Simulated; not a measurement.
Input (PBE0/def2-TZVP):

Input:
```yaml
crystal:
  periodic: [false, false, false]
  atoms:
    - {symbol: F, position_ang: [1.38852708, 1.07823850, 0.16063727]}
    - {symbol: C, position_ang: [0.64654458, -0.03593741, 0.05689509]}
    - {symbol: C, position_ang: [-0.66035754, 0.02163958, -0.05861195]}
    - {symbol: F, position_ang: [-1.51423375, -0.96205630, -0.16806563]}
    - {symbol: H, position_ang: [1.21423778, -0.95985283, 0.07715640]}
basis:
  gaussian:
    orbitals: def2-TZVP
hamiltonian:
  xc: {name: PBE0}
magnetization: {spin_polarized: true, initial_magnetization: 1}
```

End of the output:

```
integrals: 0.03 GiB planned
716 factors; their error is unknown
mean field: 0.46 GiB planned
mean field evaluation 1: about -7513.6686 eV, gradient 2.2e1 eV
mean field evaluation 2: about -7513.7179 eV, gradient 2.2e1 eV
mean field evaluation 4: about -7515.7275 eV, gradient 1.4e0 eV
mean field evaluation 8: about -7515.7404 eV, gradient 1.6e-1 eV
mean field evaluation 16: about -7515.7670 eV, gradient 2.9e-4 eV
mean field -7515.76702113 eV, -276.1993436567 hartree, gradient 2.2e-5 eV, S^2 0.766360; 0 other end points of the search recorded, 0 dependent functions left out
reference -7515.76704081 eV, -276.1993443799 hartree; 16, 15 occupied and 114, 115 virtual orbitals, 716 factors
Total energy: -7515.76704081 eV, -276.1993443799 hartree
```

It need not be the lowest isomer of its formula.
